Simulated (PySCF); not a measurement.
**Orbital picture of AcCl**

RHF at R = 2.641 Å; Ac ANO-RCC-VDZP, Cl ANO-RCC-VDZP; spin-free X2C with a Gaussian nucleus (PySCF 2.14). State: singlet, about 0.1 electrons in the 5f shell (Mulliken). Only the outer orbitals are listed, counted within each symmetry.

```
orbital  occ.  ε (eV)  on Ac (%)   main shells (%)
    18σ     2  -29.47         34  64 Cl s, 33 Ac p
    10π     2  -26.96        100          100 Ac p
    10π     2  -26.96        100          100 Ac p
    19σ     2  -26.05         66  65 Ac p, 33 Cl s
    20σ     2  -12.47         12           87 Cl p
    11π     2  -11.94          6           94 Cl p
    11π     2  -11.94          6           94 Cl p
    21σ     2   -5.52        101   87 Ac s, 8 Ac d
    12π     0    0.65        101  83 Ac p, 18 Ac d
    12π     0    0.65        101  83 Ac p, 18 Ac d
    22σ     0    0.87         99  66 Ac p, 32 Ac d
```

Task: Which are the highest filled and the lowest empty level, where do they sit, and how wide is the gap?

Result: Highest filled 21σ at -5.52 eV (in %: 87 Ac s, 8 Ac d); lowest empty 12π at 0.65 eV (in %: 83 Ac p, 18 Ac d); the gap at RHF is 6.17 eV. An empty level above zero is unbound, and its energy depends on the basis.

```json
{
  "bond order (Mayer)": "0.86",
  "⟨S²⟩": "0.000",
  "charge on Ac (Mulliken, basis-dependent)": "0.50",
  "charge on Ac (Löwdin, basis-dependent)": "-0.05",
  "dipole moment (positive dipole means Ac(−)Cl(+))": "-3.66 D",
  "polarisability along the bond": "160.2 bohr³",
  "polarisability across the bond": "196.2 bohr³"
}
```

Shares are Mulliken populations and can fall outside 0 to 100 %.

Spin–orbit coupling is left out, which matters for elements this heavy, above all for dissociation energies.
